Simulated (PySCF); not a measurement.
Screening by computed properties: pick the candidate that meets the target.

Each SMILES stands for a single optimised conformer of the isolated species, non-relativistic unless stated. Electronic properties by PySCF.

Dipoles, sizes and rotational constants follow the conformer. The torsions of the flexible species, by atom-mapped SMILES:
- `[SiH3:1][N:2]([SiH3:3])[CH2:4][C@:5]12[CH2:6][C@H:7]1[CH2:8]2`: Si1–N2–C4–C5 81°, N2–C4–C5–C6 86°
- `[CH:1]#[C:2][CH2:3]/[C:4](=[CH:5]/[F:6])[CH2:7][CH:8]=[CH2:9]`: C2–C3–C4–C5 -108°, C3–C4–C7–C8 73°, C4–C7–C8–C9 -118°
- `[SiH3:1][CH2:2][C@H:3]1[CH2:4][CH2:5][Si:6]1([PH2:7])[PH2:8]`: Si1–C2–C3–C4 -177°, H–P7–Si6–C5 -123°, H–P7–Si6–C5 -31°, H–P8–Si6–C5 -88°, H–P8–Si6–C5 179°
- `[F:1][CH2:2]/[CH:3]=[CH:4]\[C:5]#[C:6][CH:7]1[CH2:8][CH2:9]1`: F1–C2–C3–C4 -145°
- `[CH:1]#[C:2][Si@:3]([NH2:4])([CH2:5][CH3:6])[CH2:7][SiH3:8]`: C2–Si3–C5–C6 -173°, C2–Si3–C7–Si8 65°, H–N4–Si3–C2 -70°, H–N4–Si3–C2 69°
- `[CH3:1][CH:2]([CH3:3])[CH2:4][C@H:5]([F:6])[CH2:7][F:8]`: C1–C2–C4–C5 -72°, C2–C4–C5–F6 -66°, C4–C5–C7–F8 -70°
- `[CH3:1][C:2]1=[CH:3][C@@H:4]2[CH:5]=[C:6]([CH2:7][F:8])[C@H:9]12`: C5–C6–C7–F8 2°

(1) Wanted: dipole moment between 1.3 D and 2.3 D (PBE0/pcSseg-1) and HOMO–LUMO gap above 7.1 eV (PBE0/pcSseg-1), at GFN2-xTB geometries. Which candidate meets both?
A. `[SiH3]N([SiH3])C[C@]12C[C@H]1C2`
B. `[SiH3]C[C@H]1CC[Si]1(P)P`
C. `CC(C)C[C@H](F)CF`
D. `C#CC/C(=C/F)CC=C`
E. `C#C[Si@](N)(CC)C[SiH3]`
F. `FC/C=C\C#CC1CC1`
G. `CC1=C[C@@H]2C=C(CF)[C@H]12`

## Answers

(1) E. Computed values:
| species | dipole moment | HOMO–LUMO gap |
| --- | --- | --- |
| [SiH3]N([SiH3])C[C@]12C[C@H]1C2 | 0.20 D | 6.98 eV |
| CC(C)C[C@H](F)CF | 0.62 D | 10.33 eV |
| [SiH3]C[C@H]1CC[Si]1(P)P | 0.86 D | 6.79 eV |
| C#CC/C(=C/F)CC=C | 1.17 D | 7.14 eV |
| C#C[Si@](N)(CC)C[SiH3] | 1.44 D | 7.69 eV |
| CC1=C[C@@H]2C=C(CF)[C@H]12 | 2.06 D | 6.53 eV |
| FC/C=C\C#CC1CC1 | 2.45 D | 5.76 eV |

Run times: 7 timed runs behind this (PBE0/pcSseg-1 NMR shielding; inputs of 18 to 22 atoms) took 32 s to 1.8 min of wall time each (median 64 s), on one thread of Arm Neoverse N1 or Arm Neoverse V2. The hosts were shared with other jobs, which can slow a run.
